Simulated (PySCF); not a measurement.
Input for PySCF:
```python
from pyscf import gto, scf, dft

mol = gto.Mole()
mol.atom = '''
    N     3.144770    0.559628    0.021020
    C     1.988361    0.353839    0.013291
    C     0.639637    0.113827    0.004275
    C    -0.316437    1.183381    0.092675
    C    -1.655097    0.929425    0.082524
    C    -2.153095   -0.383154   -0.014392
    C    -1.231655   -1.443138   -0.101819
    C     0.112449   -1.219682   -0.094038
    H     0.055633    2.200508    0.167871
    H    -2.360355    1.755367    0.150559
    H    -3.219392   -0.572907   -0.021519
    H    -1.607749   -2.461512   -0.177083
    H     0.813498   -2.045841   -0.162061
'''
mol.basis = 'sto-3g'
mol.charge = -1
mol.spin = 1
mol.verbose = 3
mol.build()

mf = dft.ROKS(mol)
mf.xc = 'b3lyp'
mf.kernel()
mf.analyze()
```

Question: What does this run give for the total energy, number of basis functions, <S^2>, nuclear repulsion energy?

Answer: 
```json
{
 "total_energy": "-320.3225 Eh",
 "number_of_basis_functions": "45",
 "<S^2>": "0.750",
 "nuclear_repulsion_energy": "299.6588 Eh"
}
```

A gas-phase anion may not be bound at this level; its values then depend on the basis.

These values belong to the state on which the SCF converged, which isn't shown to be the lowest.
